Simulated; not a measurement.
Species: Bh3+. Configuration: [Rn] 5f14 6d3.5 7s0.5 (fractional occupations, a model configuration). Method: scalar-relativistic Kohn-Sham, SCAN, spin-polarised, spherical densities, finite nucleus; open shells are filled with parallel spins first (spin-orbit coupling, left out, can overturn this in heavy ions); meta-GGA in the generalised Kohn-Sham scheme; Fermi nuclear charge, rms radius 5.97 fm (estimated from 0.836 A^(1/3) + 0.57 fm); computed with a radial shooting solver on a logarithmic mesh with Libxc functionals. Some entries of the table are withheld. Estimate them.

| orbital | occ. | eigenvalue (hartree) | <1/r> (bohr^-1) | r(max) (bohr) |
|---|---|---|---|---|
| 1s up | 1 | -6249.594 | 166.9 | 0.005937 |
| 1s down | 1 | -6249.594 | 166.9 | 0.005937 |
| 2s up | 1 | -1246.680 | 39.45 | 0.03745 |
| 2s down | 1 | -1246.678 | 39.45 | 0.03745 |
| 2p up | 3 | -966.2464 | 29.47 | 0.03388 |
| 2p down | 3 | -966.2433 | 29.47 | 0.03388 |
| 3s up | 1 | -331.0716 | 14.22 | 0.1076 |
| 3s down | 1 | -331.0706 | 14.22 | 0.1076 |
| 3p up | 3 | -255.5047 | 11.51 | 0.1146 |
| 3p down | 3 | -255.5034 | 11.51 | 0.1146 |
| 3d up | 5 | -204.8818 | 10.43 | 0.09472 |
| 3d down | 5 | -204.8793 | 10.43 | 0.09472 |
| 4s up | 1 | -93.02172 | 6.223 | 0.2386 |
| 4s down | 1 | -93.01756 | 6.223 | 0.2386 |
| 4p up | 3 | -68.47227 | 5.198 | 0.2628 |
| 4p down | 3 | -68.46916 | 5.198 | 0.2629 |
| 4d up | 5 | -49.09552 | 4.664 | 0.2655 |
| 4d down | 5 | -49.09157 | 4.664 | 0.2655 |
| 4f up | 7 | -30.46622 | 4.311 | 0.2253 |
| 4f down | 7 | -30.46206 | 4.312 | 0.2253 |
| 5s up | 1 | -23.66729 | 2.913 | 0.4793 |
| 5s down | 1 | -23.65593 | 2.912 | 0.4792 |
| 5p up | 3 | -15.65832 | 2.431 | 0.5435 |
| 5p down | 3 | -15.65084 | 2.430 | 0.5436 |
| 5d up | 5 | -8.75911 | 2.067 | 0.5995 |
| 5d down | 5 | -8.75239 | 2.067 | 0.5997 |
| 6s up | 1 | -4.67031 | 1.271 | (1) |
| 6s down | 1 | -4.62802 | 1.278 | (2) |
| 6p up | 3 | -2.72232 | 0.9750 | (3) |
| 6p down | 3 | -2.65365 | 0.9846 | (4) |
| 5f up | 7 | -2.44761 | 1.576 | 0.6845 |
| 5f down | 7 | -2.42755 | 1.585 | 0.6837 |
| 7s up | 0.5 | -1.21755 | 0.5231 | 2.236 |
| 6d up | 3.5 | -1.21302 | (5) | 1.598 |

Answer. 
(1) 6s up r(max) (bohr): 0.9793
(2) 6s down r(max) (bohr): 0.9777
(3) 6p up r(max) (bohr): 1.190
(4) 6p down r(max) (bohr): 1.185
(5) 6d up <1/r> (bohr^-1): 0.6688

Time and hardware: the run behind this took 0.46 s of wall time on one thread (processor not recorded).
